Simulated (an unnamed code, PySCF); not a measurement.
HF₂ (SMILES F.[F-]), charge -1, singlet, at a GFN2-xTB geometry (in this run its highest filled SCF level lies above zero, so its values depend strongly on the basis, on diffuse functions most of all). Base run: PySCF with CASSCF(2,2)/STO-3G.

Here is a job for PySCF.
```python
from pyscf import gto, scf, mcscf
import numpy

mol = gto.M(
    atom='''
F    -0.000000   -0.000000   -1.140699
H     0.000000    0.000000    0.000000
F     0.000000    0.000000    1.140699
''',
    basis='sto-3g',
    charge=-1,
    spin=0,
    verbose=4,
)

mf = scf.RHF(mol)
mf.kernel()
mc = mcscf.CASSCF(mf, 2, 2)
mc.fix_spin_(ss=0.0)
mc.kernel()
occ = numpy.linalg.eigvalsh(mc.fcisolver.make_rdm1(mc.ci, mc.ncas, mc.nelecas))[::-1]
ss = mc.fcisolver.spin_square(mc.ci, mc.ncas, mc.nelecas)[0]
print('natural occupations', occ.round(4), ' <S^2>', round(ss, 4))
```

Programs used: unnamed code, PySCF; a row that names a program was run with it.

The base run was repeated with changes; each row names its change, and settings that it needs were set with it.

```json
[
 {"change": "base", "ΔE vs base (mEh)": "0.000", "natural occupations": "1.97 0.03", "<S^2> of the state": "0.00"},
 {"change": "code = unnamed", "ΔE vs base (mEh)": "0.002", "natural occupations": "-", "<S^2> of the state": "-"},
 {"change": "correction = SC-NEVPT2", "ΔE vs base (mEh)": "-3.972", "natural occupations": "1.97 0.03", "<S^2> of the state": "0.00"},
 {"change": "orbitals = fixed (CASCI); correction = SC-NEVPT2", "ΔE vs base (mEh)": "-3.251", "natural occupations": "1.98 0.02", "<S^2> of the state": "0.00"},
 {"change": "solver = newton", "ΔE vs base (mEh)": "0.000", "natural occupations": "1.97 0.03", "<S^2> of the state": "0.00"},
 {"change": "fix_spin_ = off", "ΔE vs base (mEh)": "0.000", "natural occupations": "1.97 0.03", "<S^2> of the state": "0.00"},
 {"change": "code = unnamed; correction = SC-NEVPT2, all electrons", "ΔE vs base (mEh)": "___", "natural occupations": "-", "<S^2> of the state": "-"},
 {"change": "orbitals = fixed (CASCI)", "ΔE vs base (mEh)": "4.825", "natural occupations": "1.98 0.02", "<S^2> of the state": "0.00"},
 {"change": "active space = 4 electrons, 3 orbitals", "ΔE vs base (mEh)": "-0.162", "natural occupations": "2.00 1.97 0.03", "<S^2> of the state": "0.00"},
 {"change": "state_average = 2 states", "ΔE vs base (mEh)": "29.635", "natural occupations": "-", "<S^2> of the state": "-"},
 {"change": "conv_tol = 1e-5", "ΔE vs base (mEh)": "0.000", "natural occupations": "1.97 0.03", "<S^2> of the state": "0.00"}
]
```

Question: Complete the blanks.

Answer: 
- code = unnamed; correction = SC-NEVPT2, all electrons, ΔE vs base (mEh): -3.969

Active orbitals are taken around the Fermi level unless the row says otherwise; CASSCF can end in different local minima, and two programs can end on different orbitals. State-averaged rows give the lowest state.
